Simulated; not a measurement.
The rutherfordium ion Rf2+ inside a hard spherical wall (all orbitals vanish at R), configuration held at [Rn] 5f14 7s2 and not refilled when levels cross. All-electron calculation, scalar-relativistic Kohn-Sham, PBEsol, spin-polarised, spherical densities, finite nucleus; Fermi nuclear charge, rms radius 5.95 fm (estimated from 0.836 A^(1/3) + 0.57 fm). Program: a radial shooting solver on a logarithmic mesh with Libxc functionals. Eigenvalues in eV for spin up, with the zero of energy where the potential of the charges vanishes at infinity; a dash marks a level that is unbound or too diffuse for the functional's potential to be trusted. A positive occupied level is held by the wall or, in an anion where self-interaction has pushed it up, behind a barrier. The pressure on the wall is -dE/dV.

| R (bohr) | E (hartree) | kinetic (hartree) | e(6s) | e(6p) | e(5f) | e(7s) | e(6d, empty) | e(7p, empty) | pressure (GPa) |
|---|---|---|---|---|---|---|---|---|---|
| free | -38451.4568 | 48084.321 | -96.139 | -52.010 | -36.351 | -20.365 | -18.324 | -12.704 | 0 |
| 15 | -38451.4568 | 48084.321 | -96.139 | -52.010 | -36.351 | -20.365 | -18.324 | -12.704 | < 0.0001 |
| 12 | -38451.4568 | 48084.321 | -96.139 | -52.010 | -36.351 | -20.365 | -18.324 | -12.704 | < 0.0001 |
| 10 | -38451.4568 | 48084.321 | -96.138 | -52.009 | -36.350 | -20.364 | -18.323 | -12.699 | 0.000226 |
| 8 | -38451.4565 | 48084.325 | -96.125 | -51.997 | -36.338 | -20.353 | -18.312 | -12.618 | 0.0193 |
| 6 | -38451.4457 | 48084.444 | -95.850 | -51.734 | -36.061 | -20.046 | -18.057 | -11.578 | 1.26 |
| 5 | -38451.3964 | 48084.834 | -95.139 | -51.065 | -35.346 | -18.990 | -17.317 | -8.999 | 9.28 |
| 4 | -38451.1480 | 48086.340 | -93.178 | -49.250 | -33.338 | -14.736 | -14.806 | -0.582 | 74.4 |
| 3.5 | -38450.7375 | 48088.564 | -91.014 | -47.219 | -31.048 | -8.733 | -11.568 | 9.809 | 239 |
| 2.5 | -38446.4230 | 48109.446 | -77.372 | -32.373 | -15.726 | 37.889 | 12.141 | 77.132 | 4140 |
| 2 | -38434.9590 | 48158.291 | -52.925 | -1.110 | 10.605 | 128.06 | 58.260 | 191.35 | 24700 |

Cost: 11 timed runs behind this took 0.29 to 0.37 s of wall time each (median 0.35 s), on one thread (processor not recorded).
